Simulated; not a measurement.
Es2+, 97 electrons, occupied as [Xe] 4f14 5d10 5f11 6s1.75 6p6 6d0.25 (fractional occupations, a model configuration). Calculated with a radial shooting solver on a logarithmic mesh with Libxc functionals: Dirac Kohn-Sham, PBEsol, spin-unpolarised, spherical densities, finite nucleus; open shells fill j = l - 1/2 first; Fermi nuclear charge, rms radius 5.85 fm (estimated from 0.836 A^(1/3) + 0.57 fm).

Normalised radial functions P(r) = r R(r) (large component), r in bohr:

r	6p3/2
0.0009471	0.0014
0.001294	0.0025
0.001754	0.0043
0.002396	0.0074
0.003273	0.0127
0.004471	0.0214
0.006108	0.0351
0.008345	0.0558
0.0114	0.0847
0.01545	0.1193
0.02111	0.1535
0.02884	0.1677
0.0394	0.1328
0.05382	0.0257
0.07353	-0.1307
0.1005	-0.2284
0.1361	-0.1303
0.186	0.1548
0.2541	0.3180
0.3471	0.0544
0.4742	-0.3894
0.6479	-0.3741
0.8851	0.2191
1.2	0.7824
1.639	0.8806
2.239	0.5845
3.058	0.2422
4.178	0.0589
5.708	0.0071
7.798	0.0003

6p3/2: eigenvalue -36.591 eV, 4 radial nodes at r = 0.0568, 0.159, 0.360, 0.802 bohr, <r> = 1.69 bohr, 90 % of the charge inside 2.45 bohr.

Timing: the calculation behind this took 0.19 s of wall time on one thread of Arm Neoverse V2. The host was shared, so the time is rough.
